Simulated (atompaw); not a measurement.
Cutoff test, holmium (Ho), PAW (atompaw)

```
Element                 : Ho (Z = 67)
Generator               : atompaw 4.2.0.5
Type                    : PAW
Functional              : PBE
Relativity              : scalar-relativistic
Frozen core             : [Kr] 4d10
Valence charge          : 21
Reference configuration : 4f10 5s2 5p6 5d1 6s2 6p0
Partial waves           : 5s (bound); 6s (bound); 5p (bound); 6p (bound, empty); 5d (bound); 5d channel at 2.5 Ry; 4f (bound); 4f channel at -0.3 Ry
Local potential         : bessel scheme, radius 2.30 bohr
Core correction         : smooth core density matched at 2.85 bohr
Augmentation charge     : besselshape compensation charge, radius 3.00 bohr; PAW radius 3.00 bohr; waves and projectors: bloechl
```

The pseudo-atom Hamiltonian at the reference potential is diagonalised in spherical Bessel functions j_l(qr) that vanish at 20 bohr, with q² up to the cutoff. All-electron valence levels (Ry): 5s -3.9990, 6s -0.3188, 5p -2.1413, 6p -0.0979, 5d -0.1616, 4f -0.6878.

Problem. How do the lowest levels (Ry) of each channel move with the cutoff, and are there ghosts?

Solution.

```json
{"cutoff (Ry)": "8", "s #1": "-3.9556", "s #2": "-0.3106", "p #1": "-2.0600", "p #2": "-0.0820", "p #3": "0.0500", "d #1": "-0.1402", "f #1": "-0.5984", "f #2": "0.0973", "Σ f·Δε (mRy)": "1506.7"}
{"cutoff (Ry)": "10", "s #1": "-3.9838", "s #2": "-0.3166", "p #1": "-2.1056", "p #2": "-0.0892", "p #3": "0.0476", "d #1": "-0.1535", "f #1": "-0.6411", "f #2": "0.0972", "Σ f·Δε (mRy)": "724.1"}
{"cutoff (Ry)": "15", "s #1": "-3.9976", "s #2": "-0.3188", "p #1": "-2.1387", "p #2": "-0.0972", "p #3": "0.0451", "d #1": "-0.1610", "f #1": "-0.6766", "f #2": "0.0972", "Σ f·Δε (mRy)": "130.8"}
{"cutoff (Ry)": "18", "s #1": "-3.9988", "s #2": "-0.3188", "p #1": "-2.1405", "p #2": "-0.0977", "p #3": "0.0449", "d #1": "-0.1616", "f #1": "-0.6813", "f #2": "0.0971", "Σ f·Δε (mRy)": "70.2"}
{"cutoff (Ry)": "25", "s #1": "-3.9990", "s #2": "-0.3188", "p #1": "-2.1413", "p #2": "-0.0979", "p #3": "0.0449", "d #1": "-0.1616", "f #1": "-0.6865", "f #2": "0.0971", "Σ f·Δε (mRy)": "12.7"}
{"cutoff (Ry)": "30", "s #1": "-3.9990", "s #2": "-0.3188", "p #1": "-2.1413", "p #2": "-0.0979", "p #3": "0.0449", "d #1": "-0.1616", "f #1": "-0.6874", "f #2": "0.0971", "Σ f·Δε (mRy)": "3.4"}
{"cutoff (Ry)": "40", "s #1": "-3.9990", "s #2": "-0.3188", "p #1": "-2.1413", "p #2": "-0.0979", "p #3": "0.0449", "d #1": "-0.1616", "f #1": "-0.6877", "f #2": "0.0971", "Σ f·Δε (mRy)": "0.2"}
{"cutoff (Ry)": "45", "s #1": "-3.9990", "s #2": "-0.3188", "p #1": "-2.1413", "p #2": "-0.0979", "p #3": "0.0449", "d #1": "-0.1616", "f #1": "-0.6878", "f #2": "0.0971", "Σ f·Δε (mRy)": "0.0"}
{"cutoff (Ry)": "400", "s #1": "-3.9990", "s #2": "-0.3188", "p #1": "-2.1413", "p #2": "-0.0979", "p #3": "0.0449", "d #1": "-0.1616", "f #1": "-0.6878", "f #2": "0.0971", "Σ f·Δε (mRy)": "0.0"}
```

Result: no extra level below or beside the all-electron valence levels (s, p, d, f tested); 10 mRy is reached at 30 Ry and 1 mRy at 35 Ry.

Timing: the atompaw run behind this took 23 s of wall time on one thread (processor not recorded).
